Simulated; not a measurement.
Tl III, 79 electrons, occupied as [Xe] 4f13 5d10 6s2 (not the ground configuration). Calculated with a radial shooting solver on a logarithmic mesh with Libxc functionals: scalar-relativistic Kohn-Sham, PBEsol, spin-polarised, spherical densities, finite nucleus; open shells are filled with parallel spins first (spin-orbit coupling, left out, can overturn this in heavy ions); Fermi nuclear charge, rms radius 5.4759 fm.

X-ray form factor f0, the Fourier transform of the density (f0(0) = 79):

| sin(theta)/lambda (1/angstrom) | f0 (electrons) |
|---|---|
| 0.05 | 78.163 |
| 0.1 | 75.836 |
| 0.15 | 72.470 |
| 0.2 | 68.578 |
| 0.25 | 64.565 |
| 0.3 | 60.681 |
| 0.4 | 53.713 |
| 0.5 | 47.913 |
| 0.6 | 43.108 |
| 0.8 | 35.542 |
| 1 | 29.616 |
| 1.25 | 23.811 |
| 1.5 | 19.667 |
| 2 | 15.070 |

Timing: the calculation behind this took 0.22 s of wall time on one thread (processor not recorded).
